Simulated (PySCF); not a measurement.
# How methods differ on the ionisation energy of Hs⁸⁰⁺

Hs⁸⁰⁺ [Ar] 3d10 → Hs⁸¹⁺ [Ar] 3d9 [3d3/2^4 3d5/2^5, M_J = 5/2], as a difference of total energies. Computed with PySCF 2.14 in an even-tempered Gaussian basis (14 s from 33 bohr⁻², ratio 2.8; 13 p from 43 bohr⁻², ratio 2.8; 8 d from 43 bohr⁻², ratio 2.8; 3 f from 150 bohr⁻², ratio 3), with the two-component X2C-1e Hamiltonian. Correlated levels: [Ne] frozen; the 58 highest virtual spinors dropped. "Screened" scales the spin-orbit matrix elements by Boettger's factors to mimic the two-electron term; Breit and QED terms are absent.

```
                    method  ionisation energy (eV)
           GHF (spin-free)                 11365.2
          GMP2 (spin-free)                 11366.6
 GHF (screened spin-orbit)                 11200.7
GMP2 (screened spin-orbit)                 11202.2
```

Breit and QED terms and the two-electron picture change are absent.

The spin-free rows lack the spin-orbit shift.

For comparison: 11200 ± 150 eV (theoretical estimate listed by NIST; NIST Atomic Spectra Database, ionization energies).
